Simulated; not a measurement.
Input (CAM-B3LYP/def2-TZVPD):

Input:
```yaml
crystal:
  periodic: [false, false, false]
  atoms:
    - {symbol: C, position_ang: [2.53298170, -0.59376245, 0.13118558]}
    - {symbol: C, position_ang: [1.17037312, -0.04312065, -0.09597851]}
    - {symbol: C, position_ang: [0.70750739, 1.04047207, -0.78030251]}
    - {symbol: C, position_ang: [-0.69704127, 1.14332660, -0.69973008]}
    - {symbol: C, position_ang: [-1.10014942, 0.07031666, 0.07004983]}
    - {symbol: N, position_ang: [0.02743862, -0.63309673, 0.42581128]}
    - {symbol: C, position_ang: [-2.46145257, -0.35284147, 0.50222335]}
    - {symbol: H, position_ang: [2.63489185, -1.60942945, -0.26292008]}
    - {symbol: H, position_ang: [2.79074293, -0.62263462, 1.19420485]}
    - {symbol: H, position_ang: [3.26746122, 0.03288932, -0.37175423]}
    - {symbol: H, position_ang: [-1.34322307, 1.88676055, -1.13408449]}
    - {symbol: H, position_ang: [0.02348699, -1.46581572, 0.99016828]}
    - {symbol: H, position_ang: [-2.71486996, -1.35199471, 0.13496127]}
    - {symbol: H, position_ang: [-3.20485194, 0.34077726, 0.11200302]}
    - {symbol: H, position_ang: [-2.55902208, -0.36522010, 1.59205635]}
basis:
  gaussian:
    orbitals: def2-TZVPD
hamiltonian:
  xc: {name: CAM-B3LYP}
magnetization: {spin_polarized: true, initial_magnetization: 1}
output: {forces: true}
```

Output:

```
Functional definition: CAM-B3LYP
integrals: 0.42 GiB planned
1631 factors; their error is unknown
integrals: 0.47 GiB planned
712 factors; integrals over basis functions are off by at most 1.4e-5 eV
0.50 GiB of the device are held for the grids
2.54 GiB of device memory are held for the factors and their scratch space
mean field: 3.12 GiB planned
mean field evaluation 1: about -7829.4336 eV, gradient 4.4e1 eV
mean field evaluation 2: about -7832.0214 eV, gradient 3.8e1 eV
mean field evaluation 4: about -7838.4092 eV, gradient 2.6e0 eV
mean field evaluation 8: about -7838.4460 eV, gradient 1.1e-1 eV
mean field evaluation 16: about -7838.4235 eV, gradient 4.1e-3 eV
mean field -7838.42354210 eV, -288.0567520978 hartree, gradient 2.2e-5 eV, S^2 0.757929; 1 other end points of the search recorded, 0 dependent functions left out
the calculation of the forces begins
reference -7838.42370729 eV, -288.0567581684 hartree; 26, 25 occupied and 305, 306 virtual orbitals, 1631 factors
Total energy: -7838.42370729 eV, -288.0567581684 hartree
Atom 0 at     2.532982    -0.593762     0.131186 Å, force    -0.010532    -0.015226     0.011438 eV/Å
Atom 1 at     1.170373    -0.043121    -0.095979 Å, force    -0.295188     0.151867    -0.071275 eV/Å
Atom 2 at     0.707507     1.040472    -0.780303 Å, force    -0.004365    -0.290558     0.197238 eV/Å
Atom 3 at    -0.697041     1.143327    -0.699730 Å, force    -0.014889    -0.305001     0.208145 eV/Å
Atom 4 at    -1.100149     0.070317     0.070050 Å, force     0.309287     0.157649    -0.139844 eV/Å
Atom 5 at     0.027439    -0.633097     0.425811 Å, force    -0.009434     0.212120    -0.142643 eV/Å
Atom 6 at    -2.461453    -0.352841     0.502223 Å, force     0.014092    -0.016788     0.009862 eV/Å
Atom 7 at     2.634892    -1.609429    -0.262920 Å, force    -0.011952     0.053095     0.010370 eV/Å
Atom 8 at     2.790743    -0.622635     1.194205 Å, force    -0.018507     0.011590    -0.050918 eV/Å
Atom 9 at     3.267461     0.032889    -0.371754 Å, force    -0.021721    -0.018524     0.014868 eV/Å
Atom 10 at    -1.343223     1.886761    -1.134084 Å, force     0.005690    -0.001913     0.000687 eV/Å
Atom 11 at     0.023487    -1.465816     0.990168 Å, force     0.001158     0.021233    -0.014503 eV/Å
Atom 12 at    -2.714870    -1.351995     0.134961 Å, force     0.019905     0.051171     0.009726 eV/Å
Atom 13 at    -3.204852     0.340777     0.112003 Å, force     0.023318    -0.019034     0.010396 eV/Å
Atom 14 at    -2.559022    -0.365220     1.592056 Å, force     0.013137     0.008320    -0.053549 eV/Å
Dipole moment:    -0.110999    -0.435078     0.306516 e Å
```

It need not be the lowest isomer of its formula.
